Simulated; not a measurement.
Cost and result up the ladder for AlCl2(NCO) (AlCNCl2O) (6 atoms). Total charge 0; singlet. Geometry: PBE-D4/def2-SVP.

```
atom   x (Å)   y (Å)   z (Å)
 Al1   0.999   0.215  -0.498
 Cl2   1.053   1.245  -2.317
 Cl3   2.773  -0.420   0.407
  N4  -0.551  -0.119   0.276
  C5  -1.618  -0.349   0.808
  O6  -2.655  -0.572   1.324
```

The program on 4 threads of Intel Xeon on a shared host. Times are rough, and most runs start from the orbitals of an earlier one. PBE0-D4/def2-TZVP serves as the yardstick here, not as an exact answer. Differences are given only for rows in sets of like size (and for xTB, whose basis is part of the method), since another set adds its own error. Binding counts from free atoms at the same level (Al doublet, Cl doublet, N quartet, C triplet, O triplet; other spins of the atoms weren't run), without zero-point energy or a counterpoise term.

Correlated methods freeze 18 core orbitals.

Correlated methods converge slowly with the basis.

| level | functions | wall time |
| --- | --- | --- |
| HF/STO-3G | 42 | 0.4 s |
| PBE-D4/def2-SVP | 96 | 1.5 s |
| LDA (SPW92)/def2-TZVP | 204 | 1.8 s |
| PBE0-D4/def2-SVP | 96 | 2 s |
| PBE-D4/def2-TZVP | 204 | 2.8 s |
| revPBE-D4/def2-TZVP (with forces) | 204 | 3.6 s |
| r2SCAN-D4/def2-TZVP | 204 | 5.5 s |
| PBE0-D4/def2-TZVP | 204 | 5.5 s |
| MP2/def2-TZVP | 204 | 6 s |
| RPA@PBE/def2-TZVP | 204 | 6.5 s |
| r2SCANh-D4/def2-TZVP | 204 | 7 s |
| CCSD(T)/def2-TZVPP | 219 | 1.7 min |

(1) Estimate what each level gives for the binding energy per atom (eV).

Answers

(1) 
```json
{"level": "HF/STO-3G", "binding energy per atom (eV)": "3.22", "difference from PBE0-D4/def2-TZVP (eV)": "–"}
{"level": "PBE-D4/def2-SVP", "binding energy per atom (eV)": "4.86", "difference from PBE0-D4/def2-TZVP (eV)": "–"}
{"level": "LDA (SPW92)/def2-TZVP", "binding energy per atom (eV)": "5.38", "difference from PBE0-D4/def2-TZVP (eV)": "0.77"}
{"level": "PBE0-D4/def2-SVP", "binding energy per atom (eV)": "4.66", "difference from PBE0-D4/def2-TZVP (eV)": "–"}
{"level": "PBE-D4/def2-TZVP", "binding energy per atom (eV)": "4.80", "difference from PBE0-D4/def2-TZVP (eV)": "0.19"}
{"level": "revPBE-D4/def2-TZVP (with forces)", "binding energy per atom (eV)": "4.63", "difference from PBE0-D4/def2-TZVP (eV)": "0.02"}
{"level": "r2SCAN-D4/def2-TZVP", "binding energy per atom (eV)": "4.65", "difference from PBE0-D4/def2-TZVP (eV)": "0.04"}
{"level": "PBE0-D4/def2-TZVP", "binding energy per atom (eV)": "4.61", "difference from PBE0-D4/def2-TZVP (eV)": "0.00"}
{"level": "MP2/def2-TZVP", "binding energy per atom (eV)": "4.67", "difference from PBE0-D4/def2-TZVP (eV)": "0.07"}
{"level": "RPA@PBE/def2-TZVP", "binding energy per atom (eV)": "4.11", "difference from PBE0-D4/def2-TZVP (eV)": "-0.50"}
{"level": "r2SCANh-D4/def2-TZVP", "binding energy per atom (eV)": "4.58", "difference from PBE0-D4/def2-TZVP (eV)": "-0.03"}
{"level": "CCSD(T)/def2-TZVPP", "binding energy per atom (eV)": "4.40", "difference from PBE0-D4/def2-TZVP (eV)": "-0.21"}
```
